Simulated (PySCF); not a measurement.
Here is a job for PySCF.
```python
from pyscf import gto, scf, dft

mol = gto.M(
    atom='''
C    -1.932261   -0.878778   -1.083091
C    -1.166158   -0.145119   -0.070819
C    -1.756329    1.225645    0.265265
O     0.190738    0.013076   -0.546600
C     1.176831   -0.116732    0.339642
C     2.519782    0.059011   -0.321145
O     1.009767   -0.361915    1.506182
H    -1.448710   -1.626168   -1.678896
H    -2.960935   -0.642488   -1.260838
H    -1.085496   -0.723274    0.873416
H    -1.769976    1.850926   -0.624065
H    -2.770125    1.104729    0.635054
H    -1.156159    1.710253    1.031546
H     2.905722   -0.924502   -0.582955
H     2.419937    0.652109   -1.224517
H     3.210519    0.524972    0.375494
''',
    basis='sto-3g',
    charge=0,
    spin=1,
    verbose=3,
)

mf = dft.UKS(mol)
mf.xc = 'b3lyp'
mf.kernel()
```

Problem. What does this run give for the Mulliken (on the basis functions themselves) charges in atom order, <S^2>?

Solution. 
| Quantity | Value |
|---|---|
| Mulliken (on the basis functions themselves) charges in atom order | C1 -0.14, C2 0.03, C3 -0.23, O4 -0.20, C5 0.25, C6 -0.25, O7 -0.25, H8 0.08, H9 0.08, H10 0.10, H11 0.09, H12 0.09, H13 0.09, H14 0.09, H15 0.09, H16 0.10 |
| <S^2> | 0.754 |

These values belong to the state on which the SCF converged, which isn't shown to be the lowest.

Problem. Roughly what does it cost on one core?

Solution. around 13 core-seconds (rough).
